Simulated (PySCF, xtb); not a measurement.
Ga(F)2(Cl)(NH3) (ClF₂GaH₃N), SMILES N.[F][Ga]([F])[Cl] (of its parts, which are bonded in the computed structure), neutral, multiplicity 1.

Harmonic wavenumbers (cm⁻¹) from GFN2-xTB run with xtb at its own minimum, in rising order: 57, 68, 108, 129, 132, 173, 288, 367, 448, 449, 473, 498, 1201, 1448, 1456, 3312, 3364, 3379.

Problem. What does PBE0-D3(BJ)/def2-SVP (PySCF 2.14.0) give at its own minimum? (An estimate is asked for; the answer gives what the named calculation found.)

Solution. 108, 116, 136, 150, 187, 202, 414, 418, 648, 651, 685, 726, 1205, 1613, 1616, 3489, 3622, 3627. Paired by order, the mean absolute difference is 126 cm⁻¹ and the zero-point energies are 24.8 and 28.0 kcal/mol.
